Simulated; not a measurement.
Charge is removed step by step from the 5d up level of Ta, starting from [Xe] 4f14 5d(up 3, down 0) 6s2. Method: scalar-relativistic Kohn-Sham, LDA (Slater exchange, Perdew-Wang correlation), spin-polarised, spherical densities, finite nucleus; Fermi nuclear charge, rms radius 5.3507 fm; computed with a radial shooting solver on a logarithmic mesh with Libxc functionals. At the starting occupation the eigenvalue is -4.334 eV. Estimate the energy to remove one whole electron from this level, the eigenvalue at the end, and how far E(n) bends from a straight line.

Answer. Delta-SCF 8.449 eV; final eigenvalue -12.867 eV; the deviation from the straight line is -1.068 eV at 0.5 electron removed, the largest on the grid computed. Slater's transition state (half an electron removed) gives 8.372 eV. Integrating minus the eigenvalue over the occupation (Janak's theorem) gives 8.448 eV. In this scalar-relativistic scheme the density is built from large components alone, so the theorem holds only approximately. The mean slope of the eigenvalue, de/dn, is 8.53 eV per electron.

Cost: 5 timed runs behind this took 0.22 to 0.25 s of wall time each (median 0.24 s), on one thread (processor not recorded).
